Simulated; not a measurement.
Pd5+, 41 electrons, occupied as [Kr] 4d5. All-electron calculation, scalar-relativistic Kohn-Sham, SCAN, spin-unpolarised, spherical densities, finite nucleus; meta-GGA in the generalised Kohn-Sham scheme; Fermi nuclear charge, rms radius 4.5318 fm. Program: a radial shooting solver on a logarithmic mesh with Libxc functionals.

Unscreened Slater integrals over Kohn-Sham orbitals (eV).

\begin{tabular}{lr}
integral & value \\ \hline
F0(4d,4d) & 20.440 \\
F2(4d,4d) & 10.456 \\
F4(4d,4d) & 6.9407 \\
F0(4d,4p) & 22.154 \\
F2(4d,4p) & 11.266 \\
G1(4d,4p) & 14.263 \\
G3(4d,4p) & 8.8224 \\
F0(4d,4s) & 22.806 \\
G2(4d,4s) & 10.704 \\
F0(4d,3d) & 27.233 \\
F2(4d,3d) & 5.6687 \\
F4(4d,3d) & 2.5425 \\
G0(4d,3d) & 1.8348 \\
G2(4d,3d) & 2.1207 \\
G4(4d,3d) & 1.6120 \\
F0(4p,4p) & 24.419 \\
F2(4p,4p) & 12.915 \\
F0(4p,4s) & 25.315 \\
G1(4p,4s) & 17.290 \\
F0(4p,3d) & 31.480 \\
F2(4p,3d) & 7.5544 \\
G1(4p,3d) & 2.4037 \\
G3(4p,3d) & 2.3451 \\
F0(4s,4s) & 26.338 \\
F0(4s,3d) & 33.477 \\
G2(4s,3d) & 2.7345 \\
F0(3d,3d) & 69.279 \\
F2(3d,3d) & 34.448 \\
F4(3d,3d) & 21.961 \\
\end{tabular}

Derived for the open shells (J is the average intra-shell exchange parameter used in DFT+U). 4d: Racah B = F2/49 - 5 F4/441 = 0.1347 eV, C = 35 F4/441 = 0.5509 eV, C/B = 4.09, F4/F2 = 0.664, J = (F2 + F4)/14 = 1.243 eV.

Cost: the run behind this took 0.11 s (wall time) on one thread (processor not recorded).
